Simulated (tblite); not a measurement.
Compound: C4H9BF2O.
Numbering: `[CH3:1][C@@H:2]([OH:3])[C@@H:4]([CH3:5])[B:6]([F:7])[F:8]` (hydrogens: H9, H10, H11 on C1; H12 on C2; H13 on O3; H14 on C4; H15, H16, H17 on C5)

Computed with GFN2-xTB (tblite), gas phase: L-BFGS steps from a force-field or distance-geometry start until the largest atomic force falls under 0.01 eV/Å.

Step 6: E = -762.0765 eV
```
atom  x, y, z in Å  |  force x, y, z in eV/Å
C1     -1.7971    0.4538   -0.6843   -0.097   0.084  -0.009
C2     -0.8820   -0.2164    0.3293   -0.073   0.033   0.050
O3     -0.8702   -1.6118    0.1312    0.046   0.017  -0.058
C4      0.5162    0.4059    0.2217    0.154   0.027   0.036
C5      1.5120   -0.1836    1.2353    0.079  -0.082   0.239
B6      1.3285    0.2596   -1.1121    0.032   0.009  -0.478
F7      2.0247    1.2770   -1.5930    0.008  -0.034  -0.050
F8      1.5327   -0.8665   -1.7585   -0.049   0.031  -0.051
H9     -1.7064    1.5305   -0.5860   -0.171   0.067  -0.082
H10    -1.4972    0.1640   -1.6891   -0.007   0.031  -0.039
H11    -2.8317    0.1550   -0.5175   -0.005   0.081  -0.046
H12    -1.2566   -0.0079    1.3481   -0.009  -0.025   0.023
H13    -1.7278   -1.8406   -0.2480    0.183  -0.170   0.068
H14     0.3966    1.4630    0.4652   -0.090   0.079   0.031
H15     0.9805   -0.4497    2.1375   -0.017  -0.050   0.261
H16     1.9967   -1.0745    0.8464   -0.067  -0.075   0.043
H17     2.2741    0.5544    1.4641    0.083  -0.023   0.060
```

Step 7: E = -762.0906 eV
```
atom  x, y, z in Å  |  force x, y, z in eV/Å
C1     -1.8028    0.4573   -0.6831   -0.005   0.065  -0.056
C2     -0.8850   -0.2147    0.3304    0.020   0.056  -0.031
O3     -0.8654   -1.6099    0.1289    0.101   0.027  -0.025
C4      0.5189    0.4064    0.2281    0.196   0.019  -0.124
C5      1.5131   -0.1855    1.2452    0.017  -0.055   0.144
B6      1.3395    0.2564   -1.1144   -0.246   0.136  -0.215
F7      2.0244    1.2731   -1.6052    0.075   0.073  -0.046
F8      1.5302   -0.8609   -1.7699   -0.020  -0.164  -0.101
H9     -1.7156    1.5355   -0.5954   -0.150   0.048  -0.020
H10    -1.4958    0.1695   -1.6875   -0.043   0.007  -0.019
H11    -2.8379    0.1588   -0.5196    0.013   0.062  -0.043
H12    -1.2561   -0.0084    1.3487   -0.040  -0.025   0.064
H13    -1.7197   -1.8529   -0.2453    0.116  -0.133   0.044
H14     0.3905    1.4661    0.4652   -0.026   0.009   0.031
H15     0.9810   -0.4529    2.1478    0.019  -0.021   0.230
H16     1.9936   -1.0769    0.8500   -0.078  -0.065   0.072
H17     2.2800    0.5509    1.4660    0.051  -0.039   0.092
```

Step 8: E = -762.1025 eV
```
atom  x, y, z in Å  |  force x, y, z in eV/Å
C1     -1.8075    0.4614   -0.6832    0.067   0.037  -0.068
C2     -0.8865   -0.2120    0.3308    0.088   0.065  -0.076
O3     -0.8592   -1.6073    0.1265    0.135   0.038  -0.008
C4      0.5242    0.4073    0.2324    0.140   0.004  -0.185
C5      1.5145   -0.1882    1.2568   -0.050  -0.011   0.025
B6      1.3438    0.2560   -1.1227   -0.354   0.168   0.003
F7      2.0260    1.2715   -1.6166    0.080   0.103  -0.047
F8      1.5277   -0.8592   -1.7813   -0.024  -0.203  -0.104
H9     -1.7268    1.5412   -0.6037   -0.115   0.032   0.027
H10    -1.4956    0.1743   -1.6868   -0.066  -0.007  -0.009
H11    -2.8430    0.1634   -0.5222    0.028   0.035  -0.037
H12    -1.2562   -0.0093    1.3503   -0.041  -0.021   0.049
H13    -1.7105   -1.8663   -0.2420    0.073  -0.085   0.033
H14     0.3849    1.4689    0.4658    0.051  -0.057   0.024
H15     0.9816   -0.4561    2.1617    0.063   0.023   0.144
H16     1.9895   -1.0806    0.8546   -0.086  -0.046   0.111
H17     2.2862    0.5472    1.4697    0.011  -0.075   0.117
```

Step 9: E = -762.1123 eV
```
atom  x, y, z in Å  |  force x, y, z in eV/Å
C1     -1.8103    0.4657   -0.6843    0.090   0.011  -0.047
C2     -0.8860   -0.2084    0.3301    0.099   0.048  -0.079
O3     -0.8515   -1.6042    0.1241    0.140   0.042  -0.010
C4      0.5306    0.4083    0.2340    0.030  -0.011  -0.154
C5      1.5150   -0.1910    1.2676   -0.093   0.028  -0.077
B6      1.3409    0.2580   -1.1341   -0.286   0.116   0.116
F7      2.0288    1.2719   -1.6264    0.022   0.054  -0.037
F8      1.5246   -0.8604   -1.7918   -0.058  -0.097  -0.057
H9     -1.7388    1.5468   -0.6100   -0.066   0.017   0.054
H10    -1.4968    0.1780   -1.6871   -0.069  -0.010  -0.017
H11    -2.8465    0.1681   -0.5253    0.047   0.003  -0.025
H12    -1.2570   -0.0107    1.3521   -0.015  -0.013  -0.011
H13    -1.7004   -1.8794   -0.2383    0.062  -0.028   0.038
H14     0.3813    1.4701    0.4669    0.121  -0.090   0.013
H15     0.9832   -0.4582    2.1768    0.089   0.071   0.029
H16     1.9842   -1.0851    0.8606   -0.088  -0.029   0.141
H17     2.2917    0.5426    1.4753   -0.027  -0.110   0.123
```

Task: Estimate the geometry and energy of step 10. (The exact step hangs on the optimiser's Hessian estimate; all steps are aligned on step 9, rigid shifts and turns removed.)

Result: E = -762.1186 eV, largest force 0.174 eV/Å
```
atom  x, y, z in Å  |  force x, y, z in eV/Å
C1     -1.8105    0.4686   -0.6859    0.066  -0.004  -0.019
C2     -0.8840   -0.2054    0.3286    0.061   0.017  -0.057
O3     -0.8445   -1.6015    0.1222    0.127   0.034  -0.024
C4      0.5349    0.4089    0.2328   -0.054  -0.017  -0.069
C5      1.5140   -0.1924    1.2731   -0.091   0.037  -0.107
B6      1.3339    0.2610   -1.1428   -0.130   0.035   0.111
F7      2.0306    1.2729   -1.6321   -0.052  -0.015  -0.023
F8      1.5213   -0.8622   -1.7979   -0.096   0.038  -0.004
H9     -1.7474    1.5505   -0.6124   -0.024   0.007   0.058
H10    -1.4989    0.1797   -1.6883   -0.053  -0.003  -0.032
H11    -2.8471    0.1711   -0.5278    0.056  -0.023  -0.013
H12    -1.2576   -0.0119    1.3527    0.016  -0.003  -0.066
H13    -1.6926   -1.8877   -0.2350    0.070   0.011   0.047
H14     0.3816    1.4694    0.4679    0.149  -0.069   0.006
H15     0.9857   -0.4580    2.1869    0.074   0.099  -0.050
H16     1.9792   -1.0887    0.8669   -0.079  -0.031   0.138
H17     2.2945    0.5379    1.4813   -0.040  -0.114   0.104
```

The energy changes by -0.0063 eV. The first-order estimate −F·Δx gives -0.0088 eV and the mean of the old and new forces, exact on a quadratic surface, -0.0063 eV. The step makes an angle of 59° with the force vector and moves no atom by more than 0.012 Å.

The cost below is that of the whole relaxation. Time: 1.5 s wall. Hardware: one thread of an Arm Neoverse N1, no GPU, shared host.
